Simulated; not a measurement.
An input meant for V6O20H10 (charge 0, singlet).

```yaml
crystal:
  periodic: [false, false, false]
  atoms:
    - {symbol: V, position_ang: [-1.666312, -0.960538, 0.539030]}
    - {symbol: V, position_ang: [-0.929819, 2.817467, 0.991762]}
    - {symbol: V, position_ang: [1.011234, 2.452569, -0.920696]}
    - {symbol: V, position_ang: [-2.011970, -0.924741, -2.044745]}
    - {symbol: V, position_ang: [2.113129, -2.755139, -0.517486]}
    - {symbol: V, position_ang: [0.707858, 0.447495, 2.429558]}
    - {symbol: O, position_ang: [1.174050, -3.364004, -1.840656]}
    - {symbol: O, position_ang: [3.698637, -3.515424, -0.482771]}
    - {symbol: O, position_ang: [1.279463, -3.110110, 0.962937]}
    - {symbol: O, position_ang: [2.224696, -1.146167, -0.753537]}
    - {symbol: O, position_ang: [-3.389282, -2.011718, -2.208507]}
    - {symbol: O, position_ang: [-2.286754, 0.772410, -1.863326]}
    - {symbol: O, position_ang: [-3.225953, -0.314259, 1.122954]}
    - {symbol: O, position_ang: [1.849986, 3.826484, -1.636788]}
    - {symbol: O, position_ang: [-0.377220, 0.116605, 0.871823]}
    - {symbol: O, position_ang: [1.511984, 1.002659, -1.586273]}
    - {symbol: O, position_ang: [-0.545466, -1.468909, -2.410738]}
    - {symbol: O, position_ang: [1.113154, 2.466114, 0.754982]}
    - {symbol: O, position_ang: [2.407492, 0.229083, 1.975271]}
    - {symbol: O, position_ang: [0.367203, -0.713547, 3.427463]}
    - {symbol: O, position_ang: [-1.340019, -2.486594, 0.880877]}
    - {symbol: O, position_ang: [0.747130, 2.043828, 3.372353]}
    - {symbol: O, position_ang: [-2.593580, 2.316573, 1.121010]}
    - {symbol: O, position_ang: [-0.938915, 4.354618, 1.265282]}
    - {symbol: O, position_ang: [-0.716578, 2.641091, -0.942159]}
    - {symbol: O, position_ang: [-0.520718, 1.972427, 2.746272]}
    - {symbol: H, position_ang: [0.521750, -2.700207, -2.236283]}
    - {symbol: H, position_ang: [4.516526, -2.982454, -0.533811]}
    - {symbol: H, position_ang: [0.302636, -2.945633, 1.103712]}
    - {symbol: H, position_ang: [-3.306604, -2.964322, -2.409228]}
    - {symbol: H, position_ang: [-1.699513, 1.567973, -1.649266]}
    - {symbol: H, position_ang: [-3.938616, -0.785516, 1.593618]}
    - {symbol: H, position_ang: [2.333816, 3.742996, -2.481149]}
    - {symbol: H, position_ang: [-2.950339, 1.379848, 1.107698]}
    - {symbol: H, position_ang: [1.826677, 0.003176, -1.203249]}
    - {symbol: H, position_ang: [2.730217, 0.995836, 1.454066]}
basis:
  gaussian: {orbitals: 6-31G, fitting: {mean_field: cc-pVTZ-jkfit}}
hamiltonian: {xc: {name: PBE0}, dispersion: d4}
scf: {omitted_lower_state_checks: [starts]}
output: {forces: true}
```

```sh
$ dft run in.yaml --threads 2 --pin off --events-out ev --progress --plain --max-ram 32768MiB --backend cuda --devices 0, --max-vram 18GiB
```

Problem. Predict how the program answers.

Solution. The run stopped with an error.
```
Functional definition: PBE0
Error: [file] the basis set cc-pVTZ-JKFIT has no functions for V
```

Time and hardware: the run behind this (36 atoms in its input) lasted 20 s of wall time on one NVIDIA H100 GPU, with 2 threads of AMD EPYC 7R13. The host and GPU were shared, so the time is rough. The program was a development build.
